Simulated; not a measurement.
Lr XVI, configuration [Hg] 5f8 (the NIST ground configuration). Method: scalar-relativistic Kohn-Sham, BLYP, spin-polarised, spherical densities, finite nucleus; open shells are filled with parallel spins first (spin-orbit coupling, left out, can overturn this in heavy ions); Fermi nuclear charge, rms radius 5.95 fm (estimated from 0.836 A^(1/3) + 0.57 fm); computed with a radial shooting solver on a logarithmic mesh with Libxc functionals.

Unscreened Slater integrals over Kohn-Sham orbitals (eV). They are taken over the spin-up orbitals.

| integral | value |
|---|---|
| F0(5f,5f) | 30.366 |
| F2(5f,5f) | 15.769 |
| F4(5f,5f) | 10.611 |
| F6(5f,5f) | 7.9210 |
| F0(5f,6s) | 25.951 |
| G3(5f,6s) | 6.8643 |
| F0(5f,5d) | 32.755 |
| F2(5f,5d) | 16.793 |
| F4(5f,5d) | 11.275 |
| G1(5f,5d) | 20.784 |
| G3(5f,5d) | 13.130 |
| G5(5f,5d) | 9.4904 |
| F0(6s,6s) | 23.594 |
| F0(6s,5d) | 27.193 |
| G2(6s,5d) | 4.8987 |
| F0(5d,5d) | 35.934 |
| F2(5d,5d) | 19.074 |
| F4(5d,5d) | 13.098 |

Derived for the open shells (J is the average intra-shell exchange parameter used in DFT+U). 5f: F4/F2 = 0.673, F6/F2 = 0.502, J = (286 F2 + 195 F4 + 250 F6)/6435 = 1.330 eV.

Timing: the calculation behind this took 0.29 s of wall time on one thread (processor not recorded).
